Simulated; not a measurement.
Results of a calculation; reference values are marked as such.
Task: Coulomb parameter of the 5f shell of the uranium ion U2+ in the model configuration [Rn] 5f2.5 6d1.5, as a second difference U = [E(n + 0.25) + E(n - 0.25) - 2 E(n)] / (0.25)^2 with all orbitals relaxed. "Bare": the charge of the atom changes with n. "Screened": the 6d shell takes up the change at fixed total charge, which measures U(5f,5f) + U(6d,6d) - 2 U(5f,6d). Code: a radial shooting solver on a logarithmic mesh with Libxc functionals. Model: scalar-relativistic Kohn-Sham, PBE, spin-unpolarised, spherical densities, finite nucleus; Fermi nuclear charge, rms radius 5.8571 fm. Estimate both.

Result: U(bare) = 12.272 eV, U(screened by 6d) = 2.114 eV, against the Slater integral F0(5f,5f) = 17.602 eV with frozen orbitals.

Time and hardware: 5 timed runs behind this took 0.19 to 0.2 s of wall time each (median 0.2 s), on one thread (processor not recorded).
